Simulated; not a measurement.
The numbers below are computed, except where a source is named.
The fermium ion Fm+, configuration [Rn] 5f12 7p1 (not the ground configuration). Code: a radial shooting solver on a logarithmic mesh with Libxc functionals. Model: Dirac Kohn-Sham, BLYP, spin-unpolarised, spherical densities, point nucleus; open shells fill j = l - 1/2 first.

Unscreened Slater integrals over Kohn-Sham orbitals (cm^-1). Large and small components are both included. Empty in this configuration: 7p3/2.

\begin{tabular}{lr}
integral & value \\ \hline
F0(7p1/2,7p1/2) & 46163 \\
F0(7p1/2,5f7/2) & 59308 \\
G4(7p1/2,5f7/2) & 2346.0 \\
F0(7p1/2,5f5/2) & 59452 \\
G2(7p1/2,5f5/2) & 2478.2 \\
F0(7p1/2,6p3/2) & 57660 \\
G2(7p1/2,6p3/2) & 3820.9 \\
F0(7p1/2,7p3/2) & 42219 \\
G2(7p1/2,7p3/2) & 21423 \\
F0(5f7/2,5f7/2) & 176480 \\
F2(5f7/2,5f7/2) & 85756 \\
F4(5f7/2,5f7/2) & 55523 \\
F6(5f7/2,5f7/2) & 40619 \\
F0(5f7/2,5f5/2) & 179810 \\
F2(5f7/2,5f5/2) & 87576 \\
F4(5f7/2,5f5/2) & 56772 \\
G2(5f7/2,5f5/2) & 87423 \\
G4(5f7/2,5f5/2) & 56694 \\
G6(5f7/2,5f5/2) & 41507 \\
F0(5f7/2,6p3/2) & 134120 \\
F2(5f7/2,6p3/2) & 56382 \\
G2(5f7/2,6p3/2) & 35933 \\
G4(5f7/2,6p3/2) & 26347 \\
F0(5f7/2,7p3/2) & 51122 \\
F2(5f7/2,7p3/2) & 7273.1 \\
G2(5f7/2,7p3/2) & 1974.9 \\
G4(5f7/2,7p3/2) & 1729.6 \\
F0(5f5/2,5f5/2) & 183300 \\
F2(5f5/2,5f5/2) & 89580 \\
F4(5f5/2,5f5/2) & 58169 \\
F0(5f5/2,6p3/2) & 135500 \\
F2(5f5/2,6p3/2) & 55810 \\
G2(5f5/2,6p3/2) & 34110 \\
G4(5f5/2,6p3/2) & 25240 \\
F0(5f5/2,7p3/2) & 51230 \\
F2(5f5/2,7p3/2) & 6960.9 \\
G2(5f5/2,7p3/2) & 1860.9 \\
G4(5f5/2,7p3/2) & 1631.1 \\
F0(6p3/2,6p3/2) & 117150 \\
F2(6p3/2,6p3/2) & 63626 \\
F0(6p3/2,7p3/2) & 49839 \\
F2(6p3/2,7p3/2) & 10841 \\
G0(6p3/2,7p3/2) & 1983.0 \\
G2(6p3/2,7p3/2) & 2689.5 \\
F0(7p3/2,7p3/2) & 39385 \\
F2(7p3/2,7p3/2) & 21600 \\
\end{tabular}

Run time: the run behind this needed 0.3 s on one thread of Arm Neoverse N1. The host was shared, so the time is rough.
